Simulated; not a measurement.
The numbers below are computed, except where a source is named.
Ionisation ladder of fermium, from Fm to Fm10+. Each ion is in the ground configuration listed by NIST, and IE = E(next ion) - E(this ion). Code: a radial shooting solver on a logarithmic mesh with Libxc functionals. Model: scalar-relativistic Kohn-Sham, PBEsol, spin-unpolarised, spherical densities, finite nucleus; Fermi nuclear charge, rms radius 5.89 fm (estimated from 0.836 A^(1/3) + 0.57 fm).

species,configuration,E (hartree),"IE, Delta-SCF (eV)",-e(HOMO) (eV),HOMO,<r> HOMO (bohr),"IE, NIST (eV)",kind,error (eV)
Fm,[Rn] 5f12 7s2,-34684.7201,6.738,4.066,7s,3.84,6.5,semi-emp.,+0.238
Fm+,[Rn] 5f12 7s1,-34684.4725,12.507,9.534,7s,3.48,12.4,semi-emp.,+0.107
Fm2+,[Rn] 5f12,-34684.0128,27.211,19.722,5f,1.11,23.2,semi-emp.,+4.011
Fm3+,[Rn] 5f11,-34683.0129,43.175,34.890,5f,1.06,39.3,semi-emp.,+3.875
Fm4+,[Rn] 5f10,-34681.4262,60.527,51.589,5f,1.02,55,theory,+5.527
Fm5+,[Rn] 5f9,-34679.2019,79.067,69.563,5f,0.992,74,theory,+5.067
Fm6+,[Rn] 5f8,-34676.2962,98.666,88.654,5f,0.965,93,theory,+5.666
Fm7+,[Rn] 5f7,-34672.6703,119.23,108.75,5f,0.941,120,theory,-0.8
Fm8+,[Rn] 5f6,-34668.2888,140.68,129.77,5f,0.919,136,theory,+4.7
Fm9+,[Rn] 5f5,-34663.1190,162.96,151.66,5f,0.899,162,theory,+1.0
Fm10+,[Rn] 5f4,-34657.1303,169.43,170.44,6p,1.30,185,theory,-15.6

Reference values: NIST Atomic Spectra Database (exp. = measured, semi-emp. = semi-empirical, theory = theoretical value adopted there). The ionisation energy per charge of the ion left behind rises most, in proportion, at Fm2+ ([Rn] 5f12), from 6.253 to 9.070 eV. Against the entries that are not theoretical the mean signed error is +7.9 % and the largest +17.3 %. Spin polarisation and multiplet splitting are left out, so open shells lie too high by an amount that depends on their filling. Spin-orbit splitting is averaged out at the scalar-relativistic level.

Beside tabulated values, note that spin-unpolarised runs miss the spin-polarisation part of the exchange energy of open shells, and scalar-relativistic runs lack spin-orbit coupling.

Cost: 12 timed runs behind this took 0.2 to 5.6 s of wall time each (median 0.22 s), on one thread (processor not recorded).
